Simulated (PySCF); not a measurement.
**Dipole moment and polarisability of (Me)3Ti-NH-SiH3**

Species: (Me)3Ti-NH-SiH3, C₃H₁₃NSiTi (singlet state).
Structure used (PBE0-D3(BJ)/def2-SVP), in Å, numbered top down from 1:
```xyz
19
C3H13NSiTi angstrom
Ti     0.0443    0.2730    0.4005
C      2.0540   -0.0384    0.0599
C     -0.6555   -1.4190    1.3494
C     -0.1767    1.8658    1.6881
N     -0.8654    0.5230   -1.2204
Si    -0.8513   -0.6256   -2.5316
H      2.2304   -1.0482   -0.3479
H      2.5796    0.0528    1.0276
H      2.4602    0.7089   -0.6423
H     -0.5660   -2.3152    0.7132
H     -1.7150   -1.2812    1.6267
H     -0.0604   -1.5702    2.2678
H      0.2732    1.6062    2.6623
H      0.3363    2.7565    1.2845
H     -1.2440    2.1015    1.8430
H     -1.4178    1.3696   -1.3630
H     -0.2607   -0.0593   -3.7858
H     -0.0077   -1.7747   -2.0830
H     -2.2204   -1.1323   -2.8645
```

Level: PBE0/def2-SVPD (PySCF), static field, nuclei fixed, core orbitals frozen in the response. The polarisability tensor in these axes (au):

```
x   111.81   2.50   3.80
y     2.50 112.70   7.34
z     3.80   7.34 128.19
```

**Question.** What are the eigenvalues, a third of the trace, and Δα (Δα² = ½Σ(αi − αj)² over the three pairs)?

**Answer.** Principal values 109.27, 111.33 and 132.09 au; mean 117.56 au = 17.42 Å³ = 19.38 × 10⁻⁴⁰ C²·m²/J; Δα = 21.87 au (19 % of the mean).

**Question.** What is the dipole moment, and where does it point?

**Answer.** (-0.52, 0.92, -0.05) D, 1.06 D in size, pointing from the negative to the positive side. Measured along this direction, the outermost atoms are H7 at the negative end and H15 at the positive end.

**Question.** Directions of the eigenvectors, and the extent of the frame along each?

**Answer.** Largest value along (0.21, 0.37, 0.90), where the nuclei span 6.56 Å; middle along (0.85, 0.39, -0.36), 5.13 Å; least along (-0.48, 0.84, -0.23), 4.04 Å. The response follows the extents in order.

**Question.** Estimate the molar refractivity from the static electronic polarisability.

**Answer.** Lorentz–Lorenz: R = (4π/3)N_A α = 2.5225 cm³/(mol·Å³) × 17.42 Å³ = 43.9 cm³/mol, in the limit of long wavelengths.

**Question.** Find the Langevin capture rate constant for NO+ (29.998 u) meeting this molecule (139.030 u), k = 2.342 × 10⁻⁹ cm³/s × √(α in Å³ / reduced mass in u).

**Answer.** The reduced mass is 24.67 u, so k = 1.97 × 10⁻⁹ cm³/s. The formula leaves out the permanent dipole, which adds to the capture rate.

**Question.** What depolarisation ratio follows for Rayleigh scattering of linearly polarised light, taking the static tensor?

**Answer.** ρ = 3Δα²/(45ᾱ² + 4Δα²) = 1434.4/(621962 + 1912.6) = 0.0023.

**Question.** In TDDFT the mean static polarisability is Σ f/ω² over all singlet excitations (ω in hartree). How much of it do the 15 lowest give? Their energies (eV) and oscillator strengths: 3.68, 0.0003; 3.89, 0.0001; 4.01, 0.0007; 4.16, 0.0014; 4.41, 0.0001; 4.59, 0.0009; 4.69, 0.0021; 5.06, 0.0436; 5.10, 0.0014; 5.18, 0.0087; 5.20, 0.0073; 5.50, 0.0037; 5.69, 0.0002; 5.73, 0.0038; 5.80, 0.0077.

**Answer.** They add up to 2.31 au, 2.0 % of the 117.56 au; the largest single term is 1.26 au, from the state at 5.06 eV. Terms in order: 0.02, 0.01, 0.03, 0.06, 0.00, 0.03, 0.07, 1.26, 0.04, 0.24, 0.20, 0.09, 0.01, 0.09, 0.17 au. Higher excitations give the rest. The strengths listed sum to 0.082.

Isolated species at its PBE0-D3(BJ)/def2-SVP geometry, gas phase.

Time and hardware: the TDDFT PBE0/def2-SVPD run behind this (19 atoms in its input) took 3.2 min of wall time on one thread of Intel Xeon at 2.5 GHz, with a peak memory of 1.2 GiB. The host was shared with other jobs.
